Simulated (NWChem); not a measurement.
```tsv
	SMILES	formula	geometry optimised at
A	[SH][Sn][F]	SnHSF, singlet	PBE0/def2-SVP
B	[F][Nb](=[NH])([OH])[OH]	NbNH3O2F	PBE0/def2-SVP
C	O[Si@@](F)(N)Cl	SiNH3OClF	PBE0/def2-SVP
D	F/C=C\I	C2H2FI	PBE-D3(BJ)/def2-SVP
```

**Question.** Rank by lowest singlet excitation energy, lowest first, as NWChem gives it at B3LYP/def2-SVP, full TDDFT; def2 core potentials past Kr. Flexible species stand in one conformer each, which need not be the lowest.

**Answer.** A (3.59 eV), D (4.59 eV), B (5.41 eV), C (7.18 eV)
